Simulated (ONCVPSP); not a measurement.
**Pseudopotential generation for Fr (Z = 87): ONCV, PBE, non-relativistic.**

Input for ONCVPSP 4.0.1:

```
# ATOM AND REFERENCE CONFIGURATION
# atsym  z   nc   nv     iexc    psfile
  Fr 87.00   13    3        4      upf
#
#   n    l    f
    1    0    2.00
    2    0    2.00
    2    1    6.00
    3    0    2.00
    3    1    6.00
    3    2   10.00
    4    0    2.00
    4    1    6.00
    4    2   10.00
    4    3   14.00
    5    0    2.00
    5    1    6.00
    5    2   10.00
    6    0    2.00
    6    1    6.00
    7    0    1.00
#
# PSEUDOPOTENTIAL AND OPTIMIZATION
# lmax
    3
#
#   l,   rc,      ep,       ncon, nbas, qcut
    0    2.95    0.00    4    9    5.00
    1    2.40    0.00    3    6    3.40
    2    2.40    0.30    5    8    4.40
    3    2.75    0.03    4    7    3.60
#
# LOCAL POTENTIAL
# lloc, lpopt,  rc(5),   dvloc0
    2    5    2.40    0.00
#
# VANDERBILT-KLEINMAN-BYLANDER PROJECTORs
# l, nproj, debl
    0    2    1.30
    1    3    2.00
    2    0    2.90
    3    2    1.30
#
# MODEL CORE CHARGE
# icmod, fcfact, rcfact
    1    0.45    0.00
#
# LOG DERIVATIVE ANALYSIS
# epsh1, epsh2, depsh
   -2.00    5.00    0.02
#
# OUTPUT GRID
# rlmax, drl
    6.00    0.01
#
# TEST CONFIGURATIONS
# ncnf
    4
# nvcnf
#   n    l    f
    3
    6    0    2.00
    6    1    6.00
    7    0    0.00
#
    3
    6    0    2.00
    6    1    6.00
    7    0    0.50
#
    4
    6    0    2.00
    6    1    6.00
    7    0    0.00
    7    1    1.00
#
    4
    6    0    2.00
    6    1    6.00
    7    0    0.50
    6    2    0.50
#
```

Command:

```bash
oncvpspnr.x < Fr.dat > Fr.out
```

The program printed (shortened: citation, most of the input echo, consistency checks and plot data are left out):

```
ONCVPSP  (Optimized Norm-Conservinng Vanderbilt PSeudopotential)
scalar-relativistic version 4.0.1

#   n    l    f        energy (Ha)
    1    0    2.00    -3.2853424E+03
    2    0    2.00    -5.6200503E+02
    2    1    6.00    -5.4253607E+02
    3    0    2.00    -1.3802047E+02
    3    1    6.00    -1.2862654E+02
    3    2   10.00    -1.1108560E+02
    4    0    2.00    -3.2909458E+01
    4    1    6.00    -2.8676480E+01
    4    2   10.00    -2.0819823E+01
    4    3   14.00    -1.0039667E+01
    5    0    2.00    -6.5158406E+00
    5    1    6.00    -4.9760628E+00
    5    2   10.00    -2.3593259E+00
    6    0    2.00    -8.3607253E-01
    6    1    6.00    -4.6277394E-01
    7    0    1.00    -7.1582969E-02

Reference configufation results
  iterations    27
  all-electron total energy (Ha)   -2.24796702D+04

Begin loop to  construct optimized pseudo wave functions
and semi-local pseudopoentials for all angular momenta

Calculating optimized projector #   1

 for l=   0

    Fraction of norm inside rc  0.922799
    Optimizing pswf for qcut=   5.00 a_B^-1,  ecut=  12.48 Ha
    Residual kinetic energy error=  1.22D-08 Ha

    Energy error per electron        Cutoff
         Ha          eV             Ha
         0.01000     0.27211        5.11
         0.00100     0.02721        6.97
         0.00010     0.00272        8.53
         0.00001     0.00027        9.80

Calculating optimized projector #   2

 for l=   0

    Fraction of norm inside rc  0.040588
    Optimizing pswf for qcut=   5.00 a_B^-1,  ecut=  12.48 Ha
    Residual kinetic energy error=  1.36D-08 Ha

    Energy error per electron        Cutoff
         Ha          eV             Ha
         0.01000     0.27211        3.20
         0.00100     0.02721        5.72
         0.00010     0.00272        7.57
         0.00001     0.00027        9.08

   Wellstate for l =  1  n =  8
     eigenvalue =   1.5372
     asymptotic potential =   2.0372
     half-point radius =  4.6223

   Wellstate for l =  1  n =  9
     eigenvalue =   3.5372
     asymptotic potential =   4.0372
     half-point radius =  4.2467

Calculating optimized projector #   1

 for l=   1

    Fraction of norm inside rc  0.599769
    Optimizing pswf for qcut=   3.39 a_B^-1,  ecut=   5.76 Ha
    Residual kinetic energy error=  1.15D-03 Ha

    Energy error per electron        Cutoff
         Ha          eV             Ha
         0.01000     0.27211        2.32
         0.00100     0.02721        5.98
         0.00010     0.00272       19.57
         0.00001     0.00027       39.61

Calculating optimized projector #   2

 for l=   1

    Fraction of norm inside rc  0.119549
    Optimizing pswf for qcut=   3.39 a_B^-1,  ecut=   5.76 Ha
    Residual kinetic energy error=  7.42D-03 Ha

    Energy error per electron        Cutoff
         Ha          eV             Ha
         0.01000     0.27211        5.27
         0.00100     0.02721       12.01
         0.00010     0.00272       24.09
         0.00001     0.00027       30.72

Calculating optimized projector #   3

 for l=   1

    Fraction of norm inside rc  0.135936
    Optimizing pswf for qcut=   3.39 a_B^-1,  ecut=   5.76 Ha
    Residual kinetic energy error=  7.14D-02 Ha

    Energy error per electron        Cutoff
         Ha          eV             Ha
         0.01000     0.27211        8.76
         0.00100     0.02721       16.18
         0.00010     0.00272       27.74
         0.00001     0.00027       48.46

WARNING wellstate: moderately localized bound state found for n= 6 l=  2
WARNING scattering state with energy  0.05000000
WARNING will be used for the first projector

   Wellstate for l =  2  n =  6
     eigenvalue =   0.0500
     asymptotic potential =   0.5500
     half-point radius =  5.2485

Calculating optimized projector #   1

 for l=   2

    Fraction of norm inside rc  0.249039
    Optimizing pswf for qcut=   4.40 a_B^-1,  ecut=   9.69 Ha
    Residual kinetic energy error=  7.25D-04 Ha

    Energy error per electron        Cutoff
         Ha          eV             Ha
         0.01000     0.27211        2.33
         0.00100     0.02721        7.37
         0.00010     0.00272       33.55
         0.00001     0.00027       39.89

   Wellstate for l =  3  n =  5
     eigenvalue =   0.0300
     asymptotic potential =   0.5300
     half-point radius = 56.0346

   Wellstate for l =  3  n =  7
     eigenvalue =   1.3300
     asymptotic potential =   1.8300
     half-point radius =  5.3388

Calculating optimized projector #   1

 for l=   3

    Fraction of norm inside rc  0.001298
    Optimizing pswf for qcut=   3.59 a_B^-1,  ecut=   6.46 Ha
    Residual kinetic energy error=  1.12D-04 Ha

    Energy error per electron        Cutoff
         Ha          eV             Ha
         0.01000     0.27211        0.08
         0.00100     0.02721        3.12
         0.00010     0.00272        6.72
         0.00001     0.00027       21.74

Calculating optimized projector #   2

 for l=   3

    Fraction of norm inside rc  0.225841
    Optimizing pswf for qcut=   3.59 a_B^-1,  ecut=   6.46 Ha
    Residual kinetic energy error=  3.19D-01 Ha

    Energy error per electron        Cutoff
         Ha          eV             Ha
         0.01000     0.27211       17.52
         0.00100     0.02721       31.79
         0.00010     0.00272       35.88
         0.00001     0.00027       43.60

Construct Vanderbilt / Kleinmman-Bylander projectors

B matrix Hermiticity error, ll=   0
   1   2    2.3027E-09

  Orthonormal projector coefficients  4.2962E+00 -6.5731E-01

B matrix Hermiticity error, ll=   1
   1   2   -3.5331E-09
   1   3    1.3216E-07
   2   3   -2.9757E-08

  Orthonormal projector coefficients  3.9511E+00  1.7410E+00 -3.2659E-01

B matrix Hermiticity error, ll=   3
   1   2    1.0518E-09

  Orthonormal projector coefficients -4.1821E+00 -2.8285E+00

Model core correction analysis
  based on d2Exc/dn_idn_j

d2excae - all-electron derivatives

   -2.102114D-02   -1.787578D-02   -6.704993D-04
   -1.802426D-02   -1.698044D-02   -4.019142D-04
   -8.149756D-04   -6.156762D-04   -4.886489D-05

d2excps - pseudofunction derivatives with no core correction

   -2.697463D-02   -2.118973D-02   -1.140001D-03
   -2.134425D-02   -1.858078D-02   -6.935928D-04
   -1.289683D-03   -9.149004D-04   -8.256884D-05

rms 2nd derivative error    2.595536E-03

Polynomial model core charge

d2excps - pseudofunction derivatives with core correction

   -2.022356D-02   -1.726631D-02   -6.282499D-04
   -1.741484D-02   -1.642947D-02   -3.791480D-04
   -7.727549D-04   -5.929486D-04   -4.545266D-05

rms 2nd derivative error    4.329718E-04

Pseudoatom total energy  -18.391863

Diagnostic tests using Vanderbilt-Kleinman-Bylander pseudopotentials
  1 or more projectors used as specified by nproj input data

   l    rcore       rmatch      e in        delta e   norm test  slope test

   0   2.9676341   3.0577379  -0.8360725   0.0000000   1.0000001   1.0000001
   0   2.9676341   3.0577379  -0.0715830   0.0000000   1.0000000   1.0000000

   1   2.4070274   2.4801099  -0.4627739   0.0000427   1.0000158   1.0001689
   1   2.4070274   2.4801099   1.5372261   0.0000023   0.9999708   0.9999708
   1   2.4070274   2.4801099   3.5372261   0.0001450   0.9999782   0.9999782

   2   2.4070274   2.4801099   0.0500000  -0.0000000   1.0000000   1.0000000

   3   2.7620694   2.8459318   0.0300000  -0.0000002   1.0000000   1.0000000
   3   2.7620694   2.8459318   1.3300000  -0.0000001   1.0000001   1.0000001

 Testing for bound ghosts
   n   l    E NL Schr. Eq   E Basis Diag.   E Cutoff

   1   0       -0.836072       -0.836039     39.80
   2   0       -0.071583       -0.046242     39.80

   2   1       -0.462731       -0.462430     38.31

 Testing for highly-localized positive-energy ghosts
       l    <radius>/rc     E Basis Diag.   E Cutoff

       0        0.141002        0.853902     39.80  WARNING - GHOST(+)

       1        0.837830        7.942046     38.31  WARNING - GHOST(+)

Test configuration 0

   n   l     f        eae           eps        diff
   1   0  2.0000-3285.34243637
   2   0  2.0000 -562.00502697
   2   1  6.0000 -542.53606976
   3   0  2.0000 -138.02047384
   3   1  6.0000 -128.62653528
   3   2 10.0000 -111.08560347
   4   0  2.0000  -32.90945796
   4   1  6.0000  -28.67647952
   4   2 10.0000  -20.81982329
   4   3 14.0000  -10.03966654
   5   0  2.0000   -6.51584057
   5   1  6.0000   -4.97606281
   5   2 10.0000   -2.35932589
   6   0  2.0000   -0.83607253   -0.83607250    3.56D-08
   6   1  6.0000   -0.46277394   -0.46273126    4.27D-05
   7   0  1.0000   -0.07158297   -0.07158297    0.00D+00

    Total energies and differences
      AE_ref= -2.24796702D+04  AE_tst= -2.24796702D+04  dif=  0.00D+00
      PS_ref= -1.83918631D+01  PS_tst= -1.83918631D+01  dif= -3.55D-14
      PSP excitation error=  3.55D-14

Test configuration 1

   n   l     f        eae           eps        diff
   1   0  2.0000-3285.52002782
   2   0  2.0000 -562.18257824
   2   1  6.0000 -542.71361307
   3   0  2.0000 -138.19802818
   3   1  6.0000 -128.80408994
   3   2 10.0000 -111.26316078
   4   0  2.0000  -33.08696630
   4   1  6.0000  -28.85398652
   4   2 10.0000  -20.99732869
   4   3 14.0000  -10.21717196
   5   0  2.0000   -6.69311791
   5   1  6.0000   -5.15329688
   5   2 10.0000   -2.53641719
   6   0  2.0000   -1.01191617   -1.01194507   -2.89D-05
   6   1  6.0000   -0.63697840   -0.63693502    4.34D-05

    Total energies and differences
      AE_ref= -2.24796702D+04  AE_tst= -2.24795388D+04  dif=  1.31D-01
      PS_ref= -1.83918631D+01  PS_tst= -1.82604627D+01  dif=  1.31D-01
      PSP excitation error= -2.38D-06

Test configuration 2

   n   l     f        eae           eps        diff
   1   0  2.0000-3285.42515429
   2   0  2.0000 -562.08772789
   2   1  6.0000 -542.61876829
   3   0  2.0000 -138.10317453
   3   1  6.0000 -128.70923620
   3   2 10.0000 -111.16830542
   4   0  2.0000  -32.99214093
   4   1  6.0000  -28.75916201
   4   2 10.0000  -20.90250515
   4   3 14.0000  -10.12234835
   5   0  2.0000   -6.59843641
   5   1  6.0000   -5.05864257
   5   2 10.0000   -2.44185154
   6   0  2.0000   -0.91814581   -0.91815711   -1.13D-05
   6   1  6.0000   -0.54429708   -0.54425437    4.27D-05
   7   0  0.5000   -0.13040566   -0.13040687   -1.21D-06

    Total energies and differences
      AE_ref= -2.24796702D+04  AE_tst= -2.24796200D+04  dif=  5.02D-02
      PS_ref= -1.83918631D+01  PS_tst= -1.83416599D+01  dif=  5.02D-02
      PSP excitation error=  2.93D-08

Test configuration 3

   n   l     f        eae           eps        diff
   1   0  2.0000-3285.38073952
   2   0  2.0000 -562.04336139
   2   1  6.0000 -542.57438609
   3   0  2.0000 -138.05885138
   3   1  6.0000 -128.66491019
   3   2 10.0000 -111.12397735
   4   0  2.0000  -32.94783321
   4   1  6.0000  -28.71485377
   4   2 10.0000  -20.85819702
   4   3 14.0000  -10.07804184
   5   0  2.0000   -6.55412665
   5   1  6.0000   -5.01432443
   5   2 10.0000   -2.39751452
   6   0  2.0000   -0.87388026   -0.87388049   -2.39D-07
   6   1  6.0000   -0.49965809   -0.49960267    5.54D-05
   7   1  1.0000   -0.04655900   -0.04655895    5.79D-08

    Total energies and differences
      AE_ref= -2.24796702D+04  AE_tst= -2.24796276D+04  dif=  4.26D-02
      PS_ref= -1.83918631D+01  PS_tst= -1.83492212D+01  dif=  4.26D-02
      PSP excitation error= -5.12D-07

Test configuration 4

   n   l     f        eae           eps        diff
   1   0  2.0000-3285.33069694
   2   0  2.0000 -561.99289365
   2   1  6.0000 -542.52395937
   3   0  2.0000 -138.00838393
   3   1  6.0000 -128.61444590
   3   2 10.0000 -111.07348597
   4   0  2.0000  -32.89737602
   4   1  6.0000  -28.66439642
   4   2 10.0000  -20.80773300
   4   3 14.0000  -10.02757721
   5   0  2.0000   -6.50367219
   5   1  6.0000   -4.96386680
   5   2 10.0000   -2.34698386
   6   0  2.0000   -0.82361081   -0.82385226   -2.41D-04
   6   1  6.0000   -0.45133778   -0.45139993   -6.21D-05
   7   0  0.5000   -0.06670024   -0.06671950   -1.93D-05
   6   2  0.5000   -0.02346607   -0.02346897   -2.90D-06

    Total energies and differences
      AE_ref= -2.24796702D+04  AE_tst= -2.24796488D+04  dif=  2.14D-02
      PS_ref= -1.83918631D+01  PS_tst= -1.83704244D+01  dif=  2.14D-02
      PSP excitation error=  3.20D-06
```

oncvpspnr.x prints “scalar-relativistic version” in its banner although the run is non-relativistic.

The run took about 9.4 s on one core of a shared server CPU.
